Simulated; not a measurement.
A set of 12 reactions (hydrogenolysis), with CCSD(T)/CBS values in kJ/mol:

```json
{"reaction": "`[SiH3][SiH2][O][SnH3]` + H₂ → `[SiH3][O][SnH3]` + SiH₄", "ΔE": "-23.4"}
{"reaction": "`CC[O][Ge]([O]C)([O]C)[O]CC` + H₂ → `CC[O][GeH]([O]C)[O]C` + `CCO`", "ΔE": "29.5"}
{"reaction": "`CC1(Cl)C=C1` + H₂ → `ClC1C=C1` + CH₄", "ΔE": "-53.5"}
{"reaction": "`C[CH2][Ge][OH]` + H₂ → `[CH3][Ge][OH]` + CH₄", "ΔE": "-76.1"}
{"reaction": "`[OH][Sn]([OH])([Cl])[Cl]` + H₂ → `[OH][SnH]([Cl])[Cl]` + H₂O", "ΔE": "-1.6"}
{"reaction": "`OC(F)[SiH](F)F` + H₂ → `FC[SiH](F)F` + H₂O", "ΔE": "-79.0"}
{"reaction": "`[F][Ge]([F])([F])[GeH3]` + H₂ → `[F][GeH]([F])[GeH3]` + H–F", "ΔE": "55.2"}
{"reaction": "`[F][Zn][CH2]S` + H₂ → `[CH3][Zn][F]` + H₂S", "ΔE": "-85.7"}
{"reaction": "`[SiH3]N[SiH](Cl)Cl` + H₂ → `[SiH3]N[SiH2]Cl` + HCl", "ΔE": "83.6"}
{"reaction": "`[F][Ge]([F])([SH])[Cl]` + H₂ → `[F][GeH]([F])[Cl]` + H₂S", "ΔE": "25.2"}
{"reaction": "`C[SiH]1[NH][AlH]1` + H₂ → `[NH]1[AlH][SiH2]1` + CH₄", "ΔE": "-24.4"}
{"reaction": "`C[CH2][Ge][OH]` + H₂ → `C[CH2][GeH]` + H₂O", "ΔE": "76.2"}
```

Calculated with an electronic-structure code (gas phase, PBE0-D4/def2-TZVP geometries, no zero-point term in ΔE). CCSD(T)/CBS adds triple-zeta CCSD(T) − MP2 to the extrapolated MP2 energy (def2 sets, frozen cores). This one scheme is used for every species. Functionals use def2-TZVPP. Elements past krypton have def2 core potentials. For Ge, Sn outer-core shells are correlated without core-valence functions, which leaves a few kJ/mol of doubt a bond. Scalar relativity is left out up to krypton. One conformer a species, not always the lowest.

Q: Give the mean, mean absolute and largest difference (level minus CCSD(T)/CBS, kJ/mol) for: PBE0-D4, ωB97X-V, ωB97M-V, B2PLYP, PBE, r2SCAN, PBE0, MP2/def2-TZVPP, SCS-MP2/def2-TZVPP, CCSD/def2-TZVPP, MP2/def2-QZVPP, SCS-MP2/def2-QZVPP, HF/CBS(def2), CCSD/CBS(def2). (An estimate is asked.)

A: Computed: 
```tsv
level	mean	mean absolute	largest
PBE0-D4	-1.1	3.9	-10.8
ωB97X-V	-0.2	3.7	10.7
ωB97M-V	-0.5	3.7	8.5
B2PLYP	-3.5	6.1	-9.8
PBE	-1.6	5.9	-21.9
r2SCAN	3.0	5.2	12.0
PBE0	-5.9	7.0	-22.2
MP2/def2-TZVPP	3.7	4.5	8.3
SCS-MP2/def2-TZVPP	-0.5	3.5	-11.5
CCSD/def2-TZVPP	-6.0	6.2	-9.6
MP2/def2-QZVPP	4.4	4.8	8.4
SCS-MP2/def2-QZVPP	0.1	2.5	-9.4
HF/CBS(def2)	-19.1	19.8	-32.8
CCSD/CBS(def2)	-4.9	4.9	-6.9
```

The largest T1 diagnostic in the set is 0.016, for `[CH3][Zn][F]` (customary mark 0.02).

CCSD(T)/CBS is a level of theory with its own doubt, and the functionals carry their triple-zeta basis error, so these figures describe this set and don't rank the functionals.

Wall-clock times of runs on species here (2 to 27 atoms): PBE0-D4/def2-TZVPP single point (31 runs), 0.05 to 5.5 s each on 2 to 11 threads, plus one NVIDIA H100 GPU for 2 of the runs; wB97X-V/def2-TZVPP single point (31 runs), 0.15 to 12 s each on 2 to 11 threads, plus one NVIDIA H100 GPU for 2 of the runs; MP2/def2-QZVPP single point (20 runs), 6 to 35 s each on 2 to 11 threads, plus one NVIDIA H100 GPU for 3 of the runs; PBE0-D4/def2-TZVP vibrational analysis (26 runs), 0.15 s to 2.9 min each on 2 to 4 threads, plus one NVIDIA H100 GPU for one of the runs. They ran on various AMD EPYC, Arm Neoverse and Intel Xeon processors (where recorded). Some hosts and some GPUs were shared with other jobs. The program was a development build.
